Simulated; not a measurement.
Two structures of CH$_{8}$AlNO, singlet, reached by relaxing down either side of one saddle point (PBE0-D4/def2-TZVP). Energies are electronic, without zero-point energy. Basis: def2-TZVPP and def2-QZVPP; cores frozen in the correlated methods. Extrapolation: Hartree–Fock as exp(−7.88 √X), correlation as X^−2.97. First:

Al1  (-1.132, -0.715, 0.462)
O2  (-0.124, -1.568, 1.591)
H3  (-1.318, -1.352, -0.997)
H4  (-2.349, 0.143, 1.060)
H5  (1.020, 0.343, 0.841)
N6  (0.322, 0.678, 0.180)
C7  (0.892, 0.797, -1.169)
H8  (-0.391, -2.350, 2.069)
H9  (0.006, 1.582, 0.517)
H10  (0.118, 1.134, -1.857)
H11  (1.224, -0.186, -1.498)
H12  (1.732, 1.495, -1.200)
(Å)

Second:

```xyz
12
angstrom
Al -1.2074 -0.5484 0.1968
O 0.0924 -1.5048 1.4001
H -1.4428 -1.5276 -1.0310
H -2.3544 -0.1627 1.2393
H 0.6653 -0.7057 1.2659
N 0.1115 0.7153 -0.0101
C 0.9070 0.8985 -1.2124
H -0.1466 -1.5641 2.3311
H -0.0149 1.5965 0.4697
H 0.4749 1.6252 -1.9123
H 0.9862 -0.0501 -1.7500
H 1.9285 1.2278 -0.9872
```

Question: Which bonds change from the first to the second?

Answer: AlH₃O ([OH][AlH2]) + CH₅N ([CH3][NH2]) → CH₆AlN ([CH3][NH][AlH2]) + H₂O (still joined by a long Al–O bond); bonds formed: O2–H5; dative contacts that become bonds: Al1–N6; bonds broken: H5–N6; bonds weakened to dative contacts: Al1–O2.

Question: Give the saddle point's structure and its height above each. (Judge from chemistry; the value comes from the calculation.)

Answer: By the calculation: 26.55 kcal/mol above the first and 1.93 kcal/mol above the second (CCSD(T) at an estimated basis limit (MP2 extrapolated from triple and quadruple zeta, plus CCSD(T) − MP2 in triple zeta)).
Al1  (-1.261, -0.600, 0.227)
O2  (0.119, -1.435, 1.312)
H3  (-1.515, -1.484, -1.066)
H4  (-2.415, -0.149, 1.229)
H5  (0.551, -0.482, 1.018)
N6  (0.145, 0.654, 0.068)
C7  (0.927, 0.840, -1.147)
H8  (0.009, -1.512, 2.264)
H9  (0.010, 1.539, 0.540)
H10  (0.443, 1.511, -1.866)
H11  (1.061, -0.122, -1.646)
H12  (1.923, 1.241, -0.933)
(Å)

No T1 diagnostic of these runs exceeds 0.011.

Labels in which every atom is bracketed show which atoms are joined, not bond orders.

For scale, one of the runs: CCSD(T)/def2-TZVPP, 247 basis functions, launched by `dft run in.yaml --threads 4 --pin off --events-out ev --progress --plain --max-ram 9574MiB`. Time: 2.6 min of wall clock on 4 CPU threads of an Intel Xeon; the host was shared. Peak host memory: 5.1 GiB.
